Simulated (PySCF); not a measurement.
Compound: C12H27P.
Bonds: C1–C2, C2–C3, C2–C4, C2–P5, P5–C6, C6–C7, C6–C8, C6–C9, P5–C10, C10–C11, C10–C12, C10–C13. Hydrogens: H14, H15, H16 on C1; H17, H18, H19 on C3; H20, H21, H22 on C4; H23, H24, H25 on C7; H26, H27, H28 on C8; H29, H30, H31 on C9; H32, H33, H34 on C11; H35, H36, H37 on C12; H38, H39, H40 on C13.

Torsions of this conformer, `[CH3:1][C:2]([CH3:3])([CH3:4])[P:5]([C:6]([CH3:7])([CH3:8])[CH3:9])[C:10]([CH3:11])([CH3:12])[CH3:13]`: C1–C2–P5–C6 164°, C2–P5–C6–C7 163°, C2–P5–C10–C11 41°.

The closed-shell ground state was solved at several levels (PySCF, density fitting, gas phase, non-relativistic). Geometry: PBE0-D3(BJ)/def2-SVP; no solvent, vibrations or thermal averaging.

| level | basis functions | total energy (Eh) | HOMO (eV) | LUMO (eV) | gap (eV) | dipole (D) |
| --- | --- | --- | --- | --- | --- | --- |
| B3LYP/def2-SVPD | 480 | -814.4820 | -5.69 | 0.30 | 5.99 | 1.13 |
| PBE0/pcSseg-1 | 363 | -814.0821 | -5.88 | 1.29 | 7.17 | 1.16 |

Problem. Estimate the row for HF/pcSseg-1, a basis of 363 functions; the other rows only guide the guess.

Solution. Total energy -810.7260 Eh, HOMO -8.35 eV, LUMO 4.29 eV, gap 12.64 eV, dipole 1.24 D.

Problem. Over all these levels, which gives the widest orbital gap and which the narrowest?

Solution. HF/pcSseg-1 (Hartree–Fock, all exact exchange) has the widest, 12.64 eV, and B3LYP/def2-SVPD (global hybrid, 20 % exact exchange) the narrowest, 5.99 eV. Functional and basis both differ between the two, so the spread mixes both effects.

Problem. How far do the dipole and the HOMO energy spread over the levels?

Solution. The dipole runs from 1.13 to 1.24 D (mean 1.17 D) and the HOMO from -8.35 to -5.69 eV.

Wall-clock times with 40 atoms in the input: HF/pcSseg-1 NMR shielding, 1.9 min; PBE0/pcSseg-1 NMR shielding, 3.5 min; TDDFT B3LYP/def2-SVPD, 8.5 min. They ran on one thread of Arm Neoverse V1. The times give a sense of scale, and aren't a controlled comparison. The hosts were shared with other jobs, which can slow a run.
